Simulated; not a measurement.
`[SiH3]CBC=S` + H₂ → `BC[SiH3]` + `C=S`  (hydrogenolysis of a B–C bond)

Gas-phase electronic energies from the program, PBE0-D4/def2-TZVP geometries. CCSD(T)/CBS adds triple-zeta CCSD(T) − MP2 to the extrapolated MP2 energy (def2 sets, frozen cores). This one scheme is used for every species. Functionals use def2-TZVPP. HSE06 is defined as in plane-wave codes. Each species was taken in one conformer, which may not be the lowest.

`[SiH3]CBC=S`:

```xyz
12

Si    0.392   -1.554    0.558
C    -0.872   -0.157    0.418
B    -0.162    1.191    0.129
C     0.106    1.691   -1.302
S     1.569    1.115   -1.692
H    -0.292   -2.761    1.099
H     0.956   -1.892   -0.772
H     1.493   -1.178    1.481
H    -1.590   -0.464   -0.348
H    -1.369   -0.131    1.393
H     0.264    1.858    1.029
H    -0.495    2.283   -1.993
```

H₂:

Z-matrix (Å, degrees):
```
H
H 1 0.746
```

`BC[SiH3]`:

```xyz
10

B    -0.410   -1.440    0.310
C     0.088   -0.084    0.821
Si    0.231    1.041   -0.699
H    -1.583   -1.657    0.197
H     0.366   -2.277   -0.054
H     1.094   -0.092    1.249
H    -0.606    0.445    1.482
H    -1.095    1.231   -1.342
H     0.746    2.365   -0.265
H     1.169    0.468   -1.699
```

`C=S`:

Cartesian coordinates in Å:
```
C -0.061 -0.022 0.088
S 0.833 0.306 -1.196
H -0.823 0.665 0.457
H 0.050 -0.949 0.652
```

```tsv
level	ΔE (kJ/mol)	difference from CCSD(T)/CBS
B97M-V	12.3	5.7
B2PLYP	0.5	-6.1
PBE-QIDH	6.3	-0.3
PBE	14.2	7.6
HSE06	5.5	-1.1
HF/def2-SVP	-31.6	-38.2
MP2/def2-SVP	8.8	2.2
CCSD(T)/def2-SVP	1.8	-4.8
HF/def2-TZVPP	-33.2	-39.8
HF/def2-QZVPP	-33.6	-40.2
CCSD(T)/CBS	6.6	0
```

Largest T1 diagnostic among the species: 0.017.

The D4 term adds +15.5 kJ/mol with B3LYP and +8.7 kJ/mol with PBE0; it sums over pairs of atoms, weighted by their polarisabilities, and B3LYP, whose exchange is more repulsive, gets the larger term. Leaving LDA and LC-ωPBE aside and taking each functional with its dispersion term where it has one, the values, not all of them listed here, spread over 27.3 kJ/mol, from BHLYP-D4 to revPBE-D4. LDA lies +17.5 kJ/mol from PBE without D4. From BLYP to BHLYP (50 % exact exchange), in def2-TZVPP and without D4, ΔE moves by −12.5 kJ/mol.

CCSD(T)/CBS has its own doubt, a few kJ/mol and more with outer-core shells, so smaller differences from it don't rank the levels.

B3LYP here is the variant with VWN-RPA as its local correlation; programs differ in this.

Wall times of runs on species here (2 to 12 atoms): revPBE-D4/def2-TZVPP single point (4 runs), 0.1 to 2.2 s each on 2 to 4 threads; PBE-D4/def2-TZVPP single point (4 runs), 0.1 to 2.7 s each on 2 to 4 threads; BHLYP-D4/def2-TZVPP single point (4 runs), 0.1 to 2.8 s each on 2 to 4 threads; CCSD(T)/def2-QZVPP single point (2 runs), 0.15 to 19 s each on 2 threads; MP2/def2-QZVPP single point (2 runs), 18 to 22 s each on 2 to 4 threads; PBE0-D4/def2-TZVP vibrational analysis (4 runs), 0.15 s to 1.7 min each on 2 to 4 threads. They ran on Arm Neoverse V1 or Intel Xeon 6975P-C (where recorded). Some hosts were shared, so the times are rough. The program was a development build.
